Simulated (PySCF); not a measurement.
Spectra and structures to be paired. Theory: TDDFT CAM-B3LYP/def2-SVPD, vertical, gas phase, core orbitals frozen in the response (PySCF 2.14.0, density-fitted response routines). Geometries: PBE0-D3(BJ)/def2-SVP; one conformer of each isolated species. Triplets are in the Tamm–Dancoff approximation. Atoms past krypton carry core potentials; spin–orbit coupling is left out.

A. `CC/C(=C\[SiH3])[Si@@H](C)O`
B. `[SiH2]1O[SiH2][C@H](CCC)C1`
C. `CC[C@@H]1C[Se]C[C@H](F)O1`
D. `[O+]#[C-]->[Ag][SiH3]`
E. `[SiH3][Te][SiH3]`

Lowest singlet levels (six at most, fewer where fewer were computed) with oscillator strengths:

1. 5.58 eV (f 0.001); 6.21 eV (f 0.379); 6.85 eV (f 0.015); 7.10 eV (f 0.005); 7.35 eV (f 0.012); 7.52 eV (f 0.013); T1 3.85 eV
2. 7.19 eV (f 0.003); 7.43 eV (f 0.005); 7.60 eV (f 0.002); 7.63 eV (f 0.010); 7.93 eV (f 0.022); 8.09 eV (f 0.018); T1 6.89 eV
3. 3.48 eV (f 0.054 summed over 2 states); 5.75 eV (f 0.068); 5.77 eV (f 0.012); 5.81 eV (f 0.096); 6.00 eV (f 0.035 summed over 2 states); 6.03 eV (f 0.023); T1 3.14 eV
4. 4.29 eV (f 0.000); 4.82 eV (f 0.024); 5.56 eV (f 0.002); 6.02 eV (f 0.025); 6.09 eV (f 0.006); 6.66 eV (f 0.030); T1 3.95 eV
5. 4.54 eV (f 0.000); 5.57 eV (f 0.033); 6.22 eV (f 0.034); 6.61 eV (f 0.014); 6.71 eV (f 0.008); 7.18 eV (f 0.009); T1 4.07 eV

Question: Match each spectrum to its molecule.

Answer: 1 = A, 2 = B, 3 = D, 4 = E, 5 = C.
- A: S1 at 5.58 eV, HOMO-1→LUMO (91%); Löwdin shares by element: HOMO carbon 69% or more, silicon 7% or more (atoms not listed hold the other 24%); LUMO carbon 53% or more, silicon 19% (atoms not listed hold the other 27%); HOMO -8.88 and LUMO 0.15 eV.
- B: S1 at 7.19 eV, HOMO→LUMO (74%), HOMO-1→LUMO (10%); Löwdin shares by element: HOMO carbon 37% or more, silicon 18% or more, oxygen 8% (atoms not listed hold the other 36%); LUMO silicon 42%, oxygen 14%, hydrogen 6% or more (atoms not listed hold the other 37%); HOMO -9.34 and LUMO 1.05 eV.
- C: S1 at 4.54 eV, HOMO→LUMO (82%), HOMO→LUMO+4 (9%); Löwdin shares by element: HOMO selenium 71%, carbon 17% or more; LUMO selenium 69%, carbon 13% or more (atoms not listed hold the other 18%); HOMO -7.64 and LUMO 0.62 eV.
- D: S1 at 3.48 eV, HOMO→LUMO/LUMO+1 (≥94%); for S1 the Löwdin share of silver is 36% in HOMO and 23% in LUMO+1; HOMO -7.65 and LUMO -1.46 eV.
- E: S1 at 4.29 eV, HOMO→LUMO (94%); Löwdin shares by element: HOMO tellurium 77%, silicon 18%; LUMO tellurium 54%, silicon 28% (atoms not listed hold the other 18%); HOMO -7.64 and LUMO 0.04 eV.

A slash joins orbitals within 0.01 eV of each other, whose weights are summed (≥ marks a lower bound).

Time and hardware: 5 timed runs behind this (TDDFT CAM-B3LYP/def2-SVPD; inputs of 7 to 22 atoms) took 29 s to 19 min of wall time each (median 3.7 min), on one thread of Arm Neoverse N1 or Intel Xeon at 2.5 GHz (where recorded). Some hosts were shared with other jobs.
